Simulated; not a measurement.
Results of a calculation; reference values are marked as such.
Ca15+, configuration [He] 2s2 2p1 (the NIST ground configuration).

Level of theory: non-relativistic Kohn-Sham, PBE, spin-polarised, spherical densities, point nucleus; open shells are filled with parallel spins first (a radial shooting solver on a logarithmic mesh with Libxc functionals).

Energy parts (hartree):
part                       energy
total                  -504.98834
kinetic                 504.84880
electron-nucleus      -1053.08869
Hartree                  61.31347
exchange-correlation    -18.06193

Orbitals (lengths in bohr, moments of r in powers of bohr; <r^-3> diverges for s and p1/2):
orbital  occ.  eigenvalue (hartree)      <r^4>     <r^2>  <r^-3>      <r>
1s up       1             -171.5072  0.0001601  0.007935       -  0.07695
1s down     1             -171.3354  0.0001594  0.007918       -  0.07688
2s up       1             -35.98361    0.02682    0.1269       -   0.3293
2s down     1             -35.65192    0.02730    0.1279       -   0.3307
2p up       1             -34.24745    0.01811   0.09737   243.4   0.2839
2p down     0             -33.85802    0.01854   0.09840   241.8   0.2852
3s up       0             -14.65910     0.6882    0.6901       -   0.7796
3s down     0             -14.57015     0.7004    0.6961       -   0.7829
3p up       0             -14.11321     0.6135    0.6400   64.33   0.7455
3p down     0             -14.01726     0.6264    0.6466   64.05   0.7493
3d up       0             -13.56314     0.3691    0.4759   11.17   0.6439
3d down     0             -13.44535     0.3808    0.4837   10.88   0.6493

The highest occupied level is 2p up at -931.92 eV. The spin density at the nucleus is -0.440 e/bohr^3 (1s -3.563, 2s 3.122), a Fermi contact field of -23.1 T. Virial ratio -V/T = 2.00028.

Time and hardware: the run behind this needed 0.1 s of wall time on one thread (processor not recorded).
